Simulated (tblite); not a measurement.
Species: C4H9Cl2NSi2.
SMILES with atom numbers: `[CH3:1][CH2:2][Si@H:3]([C:4]#[N:5])[SiH2:6][CH:7]([Cl:8])[Cl:9]` (hydrogens: H10, H11, H12 on C1; H13, H14 on C2; H15 on Si3; H16, H17 on Si6; H18 on C7)

Computed with GFN2-xTB (tblite), gas phase: L-BFGS steps from a force-field or distance-geometry start until the largest atomic force falls under 0.01 eV/Å.

Step 8: E = -777.1034 eV
```
atom  x, y, z in Å  |  force x, y, z in eV/Å
C1     -2.9781   -0.3902    0.7985   -0.013   0.010   0.043
C2     -1.7340   -0.7489    0.0001   -0.036  -0.057  -0.027
Si3    -0.1341    0.1091    0.5632    0.126  -0.067   0.000
C4     -0.2568    1.9586    0.2983    0.001  -0.038  -0.026
N5     -0.2342    3.0732    0.0316   -0.055   0.025   0.060
Si6     1.5205   -0.6524   -0.8694    0.155  -0.007  -0.039
C7      3.0340    0.5125   -0.6000    0.201   0.094   0.054
Cl8     4.3424    0.1630   -1.7518   -0.055  -0.072   0.016
Cl9     3.6466    0.3288    1.0653   -0.060  -0.130  -0.011
H10    -2.8242   -0.6183    1.8502   -0.069   0.009   0.033
H11    -3.1948    0.6724    0.7078   -0.032  -0.040   0.004
H12    -3.8396   -0.9558    0.4440    0.020   0.063   0.038
H13    -1.5535   -1.8233    0.0702   -0.069  -0.085   0.043
H14    -1.9177   -0.5549   -1.0567    0.001   0.091  -0.070
H15     0.1082   -0.0945    1.9972   -0.087   0.100   0.042
H16     1.1916   -0.5351   -2.2992    0.095  -0.052   0.066
H17     1.9821   -2.0158   -0.5685    0.021   0.142  -0.093
H18     2.8328    1.5779   -0.6923   -0.145   0.016  -0.130
```

Step 9: E = -777.1108 eV
```
atom  x, y, z in Å  |  force x, y, z in eV/Å
C1     -2.9807   -0.3895    0.8002    0.041   0.005   0.008
C2     -1.7377   -0.7506   -0.0007    0.028  -0.024  -0.010
Si3    -0.1329    0.1041    0.5680    0.099  -0.032  -0.047
C4     -0.2612    1.9570    0.3065    0.017  -0.362   0.011
N5     -0.2375    3.0679    0.0345   -0.056   0.300   0.004
Si6     1.5254   -0.6546   -0.8744    0.096   0.070   0.004
C7      3.0388    0.5114   -0.6021    0.079   0.098   0.018
Cl8     4.3431    0.1631   -1.7515    0.019  -0.093  -0.037
Cl9     3.6411    0.3251    1.0607   -0.014  -0.133   0.078
H10    -2.8260   -0.6175    1.8510   -0.064   0.006   0.053
H11    -3.1964    0.6724    0.7080   -0.027  -0.013   0.008
H12    -3.8423   -0.9524    0.4466   -0.018   0.029   0.024
H13    -1.5559   -1.8255    0.0699   -0.094  -0.062   0.023
H14    -1.9200   -0.5517   -1.0586    0.011   0.065  -0.012
H15     0.0990   -0.0781    2.0087   -0.079   0.069  -0.001
H16     1.2051   -0.5380   -2.3064    0.078  -0.047   0.073
H17     1.9942   -2.0124   -0.5754    0.030   0.083  -0.076
H18     2.8350    1.5756   -0.6968   -0.146   0.042  -0.121
```

Step 10: E = -777.1176 eV
```
atom  x, y, z in Å  |  force x, y, z in eV/Å
C1     -2.9820   -0.3889    0.8020    0.069   0.000  -0.020
C2     -1.7402   -0.7530   -0.0020    0.078   0.011   0.019
Si3    -0.1297    0.0985    0.5710    0.052  -0.001  -0.071
C4     -0.2644    1.9541    0.3120    0.032  -0.447   0.002
N5     -0.2416    3.0644    0.0384   -0.059   0.340   0.000
Si6     1.5338   -0.6540   -0.8785    0.009   0.120   0.050
C7      3.0451    0.5126   -0.6030   -0.047   0.081  -0.025
Cl8     4.3434    0.1608   -1.7516    0.090  -0.095  -0.076
Cl9     3.6357    0.3187    1.0581    0.027  -0.109   0.136
H10    -2.8292   -0.6166    1.8530   -0.047   0.006   0.049
H11    -3.1986    0.6720    0.7083   -0.010   0.015   0.012
H12    -3.8448   -0.9487    0.4494   -0.042  -0.004   0.009
H13    -1.5602   -1.8290    0.0706   -0.109  -0.023  -0.009
H14    -1.9216   -0.5470   -1.0607    0.021   0.025   0.058
H15     0.0894   -0.0629    2.0186   -0.069   0.041  -0.049
H16     1.2182   -0.5416   -2.3106    0.061  -0.034   0.054
H17     2.0048   -2.0075   -0.5830    0.052   0.012  -0.053
H18     2.8330    1.5743   -0.7036   -0.108   0.063  -0.087
```

Step 11: E = -777.1234 eV
```
atom  x, y, z in Å  |  force x, y, z in eV/Å
C1     -2.9818   -0.3885    0.8035    0.056  -0.001  -0.026
C2     -1.7408   -0.7551   -0.0030    0.084   0.032   0.049
Si3    -0.1255    0.0935    0.5717    0.002   0.016  -0.065
C4     -0.2658    1.9501    0.3141    0.041  -0.301  -0.046
N5     -0.2463    3.0624    0.0431   -0.062   0.180   0.038
Si6     1.5424   -0.6507   -0.8807   -0.063   0.108   0.077
C7      3.0504    0.5156   -0.6035   -0.108   0.049  -0.051
Cl8     4.3445    0.1567   -1.7527    0.114  -0.074  -0.071
Cl9     3.6318    0.3108    1.0584    0.043  -0.062   0.125
H10    -2.8330   -0.6158    1.8557   -0.024   0.009   0.025
H11    -3.2007    0.6717    0.7088    0.013   0.029   0.014
H12    -3.8469   -0.9454    0.4519   -0.034  -0.023  -0.002
H13    -1.5660   -1.8328    0.0713   -0.105   0.012  -0.040
H14    -1.9222   -0.5423   -1.0617    0.029  -0.011   0.105
H15     0.0806   -0.0506    2.0251   -0.058   0.018  -0.084
H16     1.2292   -0.5454   -2.3120    0.045  -0.017   0.022
H17     2.0134   -2.0025   -0.5903    0.069  -0.033  -0.031
H18     2.8280    1.5747   -0.7114   -0.042   0.068  -0.041
```

**Question.** Estimate the geometry and energy of step 12. (The exact step hangs on the optimiser's Hessian estimate; all steps are aligned on step 11, rigid shifts and turns removed.)

**Answer.** E = -777.1277 eV, largest force 0.124 eV/Å
```
atom  x, y, z in Å  |  force x, y, z in eV/Å
C1     -2.9808   -0.3882    0.8044    0.018   0.005  -0.011
C2     -1.7397   -0.7563   -0.0027    0.049   0.031   0.067
Si3    -0.1220    0.0900    0.5708   -0.037   0.014  -0.040
C4     -0.2657    1.9454    0.3132    0.039  -0.067  -0.097
N5     -0.2511    3.0610    0.0482   -0.062  -0.031   0.083
Si6     1.5479   -0.6465   -0.8806   -0.082   0.047   0.072
C7      3.0531    0.5191   -0.6044   -0.093   0.013  -0.049
Cl8     4.3469    0.1521   -1.7546    0.081  -0.038  -0.025
Cl9     3.6298    0.3036    1.0609    0.031  -0.011   0.050
H10    -2.8365   -0.6150    1.8581   -0.004   0.013  -0.002
H11    -3.2019    0.6718    0.7094    0.033   0.029   0.014
H12    -3.8486   -0.9433    0.4538   -0.004  -0.024  -0.008
H13    -1.5724   -1.8355    0.0712   -0.084   0.029  -0.054
H14    -1.9219   -0.5389   -1.0607    0.033  -0.028   0.113
H15     0.0733   -0.0419    2.0275   -0.045   0.003  -0.094
H16     1.2377   -0.5485   -2.3118    0.030  -0.001  -0.002
H17     2.0203   -1.9990   -0.5962    0.070  -0.037  -0.017
H18     2.8229    1.5765   -0.7182    0.026   0.054   0.001
```

The energy changes by -0.0043 eV. The first-order estimate −F·Δx gives -0.0061 eV and the mean of the old and new forces, exact on a quadratic surface, -0.0043 eV. The step makes an angle of 65° with the force vector and moves no atom by more than 0.012 Å.

What follows is the cost of the whole relaxation. Time: 0.76 s. Hardware: one thread of an AMD EPYC 9R45, no GPU, shared host with 96 logical CPUs at a one-minute load of 46.
